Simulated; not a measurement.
Coupled-cluster run, C₃H₇ClSi (`C[C@H]1[SiH2][C@@H]1Cl`).

```yaml
crystal:
  periodic: [false, false, false]
  atoms:
    - {symbol: C, position_ang: [-1.422181, -0.573544, 0.422055]}
    - {symbol: C, position_ang: [-0.192742, 0.297574, 0.395250]}
    - {symbol: Si, position_ang: [1.566978, -0.283429, 0.218903]}
    - {symbol: C, position_ang: [0.446518, 0.609763, -0.960382]}
    - {symbol: Cl, position_ang: [0.647422, 2.300274, -1.413150]}
    - {symbol: H, position_ang: [-1.645022, -0.906259, 1.438140]}
    - {symbol: H, position_ang: [-1.293573, -1.467955, -0.192903]}
    - {symbol: H, position_ang: [-2.294997, -0.032613, 0.042509]}
    - {symbol: H, position_ang: [-0.262597, 1.185470, 1.021834]}
    - {symbol: H, position_ang: [2.633273, 0.477927, 0.898043]}
    - {symbol: H, position_ang: [1.862544, -1.708548, -0.045751]}
    - {symbol: H, position_ang: [0.031378, 0.046141, -1.790749]}
basis:
  gaussian: {orbitals: def2-SVP}
correlation: {method: ccsd_t}
```

```sh
$ dft run in.yaml --threads 4 --pin off --events-out ev --progress --plain
```

The program prints (abridged):

```
Functional definition: HF
1125 factors; integrals over basis functions are off by at most 1.4e-3 eV
mean field evaluation 1: about -23555.2794 eV, gradient 2.7e1 eV
mean field evaluation 2: about -23555.2840 eV, gradient 2.7e1 eV
mean field evaluation 4: about -23557.7465 eV, gradient 3.8e0 eV
mean field evaluation 8: about -23557.7953 eV, gradient 2.0e-4 eV
mean field -23557.79531269 eV, -865.7330096943 hartree, gradient 1.3e-6 eV, S^2 0.000000; 0 other end points of the search recorded, 0 dependent functions left out
13 core orbitals not correlated: weight in the atoms' cores, before any rotation towards them, 1.000 or more for the frozen orbitals, at most 0.000 for the correlated occupied ones
reference -23557.79531269 eV, -865.7330096943 hartree; 15, 15 occupied and 85, 85 virtual orbitals, 1125 factors
second order -17.84313393 eV of doubles, -0.00000000 eV of singles
cycle   1  -18.88208420 eV  change    -1.0e0 eV  update   9.4e-2
cycle   2  -19.41409787 eV  change   -5.3e-1 eV  update   2.9e-2
cycle   3  -19.49292892 eV  change   -7.9e-2 eV  update   1.1e-2
cycle   4  -19.49082723 eV  change    2.1e-3 eV  update   3.4e-3
cycle   5  -19.49090210 eV  change   -7.5e-5 eV  update   1.2e-3
cycle   6  -19.49049850 eV  change    4.0e-4 eV  update   4.2e-4
cycle   7  -19.49036603 eV  change    1.3e-4 eV  update   1.5e-4
cycle   8  -19.49037581 eV  change   -9.8e-6 eV  update   4.9e-5
cycle   9  -19.49037179 eV  change    4.0e-6 eV  update   1.6e-5
perturbative correction -0.61587158 eV, -0.0226328632 hartree
Total energy: -23577.90155606 eV, -866.4719005096 hartree
```

Run time 6.5 s (4 threads of a server CPU on a shared host); peak host memory 0.55 GiB.

Correlation energy per correlated electron: -0.670 eV. T1 diagnostic: 0.0103.
